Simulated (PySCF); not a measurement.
Gas-phase equilibrium of 1 mol SF₆, 0.14 mol O₂ at 2000 K and 0.100 bar, among 22 species (S₂O, SO₂, SF₆, O₂, F₂, O, S₂, SF, SOF₂, S₆, F, FO, O₃, SO, S₈, SF₂, S, SF₃, F₂O, SF₄, SF₅, SO₃). Only gases are allowed; each row takes one source of thermochemistry for all species, and Cantera finds the minimum.

Energies from PySCF, thermal terms from the rigid-rotor harmonic-oscillator model, ideal gas at 1 bar. S°(298 K) at PBE0/def2-TZVP differs from the NASA 1993 table for SF₃ (+10 J/mol/K), SF₄ (-5 J/mol/K); whether the harmonic model or the table's entry is off was not settled. † marks an energy on the PBE0/def2-TZVP geometry and frequencies; other levels use their own. CCSD(T) freezes the core. 6-31G* has spherical d functions here. Open shells (unrestricted) among the columns below: O₂ (multiplicity 3), O (multiplicity 3, electronic degeneracy 9), S₂ (multiplicity 3), SF (multiplicity 2, electronic degeneracy 4), F (multiplicity 2, electronic degeneracy 6), SO (multiplicity 3), S (multiplicity 3, electronic degeneracy 9), SF₃ (multiplicity 2); the rest are closed-shell singlets. Spin-orbit splitting is ignored; it lowers the true energy and changes the entropy of O, SF, F, S. CCSD(T) isn't extrapolated to the basis-set limit. The harmonic model lacks anharmonicity and excited electronic states, which grow with temperature; levels with a mode under 35 cm⁻¹ are left out.

Molecules larger than those listed are left out. Table species left out: FO2, FS2F (FSSF), SO2F2, S2F2 (SSF2).

With CCSD(T)/def2-SVP† thermochemistry: F 0.86, SF₆ 2.6e-12, SF₄ 1.8e-6, S 0.018, F₂ 1.6e-5, SF₂ 0.029, O₂ 0.0011, SOF₂ 0.0028, O 0.00035, SF 0.037, SO 0.035, SF₃ 2.2e-5, S₂ 0.018.

### Question
How far does the composition move with the other sources (HF/6-31G*, HF/def2-TZVP†, r2SCAN/def2-TZVP†, LDA/def2-TZVP†, ωB97M-V/def2-TZVP†)?

### Answer
| thermochemistry | x F | x SF₆ | x SF₄ | x S | x F₂ | x SF₂ | x O₂ | x SOF₂ | x O | x SF | x SO | x SF₃ | x S₂ |
|---|---|---|---|---|---|---|---|---|---|---|---|---|---|
| CCSD(T)/def2-SVP† | 0.86 | 2.6e-12 | 1.8e-6 | 0.018 | 1.6e-5 | 0.029 | 0.0011 | 0.0028 | 0.00035 | 0.037 | 0.035 | 2.2e-5 | 0.018 |
| HF/6-31G* | 0.82 | <1e-12 | <1e-12 | 0.14 | 2.3e-12 | 1.7e-9 | 3.3e-8 | <1e-12 | 0.038 | 1.8e-5 | 9.8e-6 | <1e-12 | 2.2e-5 |
| HF/def2-TZVP† | 0.82 | <1e-12 | <1e-12 | 0.14 | 2.1e-12 | 3.7e-8 | 9.5e-8 | 1.2e-10 | 0.038 | 0.00010 | 0.00024 | <1e-12 | 0.00038 |
| r2SCAN/def2-TZVP† | 0.75 | 6.0e-5 | 0.10 | 3.2e-6 | 0.00018 | 0.041 | 1.6e-6 | 0.069 | 9.1e-7 | 0.00097 | 3.9e-5 | 0.035 | 7.2e-7 |
| LDA/def2-TZVP† | 0.14 | 0.48 | 0.16 | <1e-12 | 0.12 | 4.7e-6 | 0.084 | 0.016 | 7.2e-7 | 3.4e-10 | 1.3e-10 | 0.00032 | <1e-12 |
| ωB97M-V/def2-TZVP† | 0.78 | 1.4e-5 | 0.049 | 3.4e-6 | 0.00016 | 0.10 | 9.0e-7 | 0.062 | 1.6e-6 | 0.0014 | 1.8e-5 | 0.0079 | 1.9e-7 |
The most sensitive of these is SF₆: it spans a factor of 10^11.7 over these rows; at this temperature one factor of ten is RT ln 10 = 38 kJ/mol.
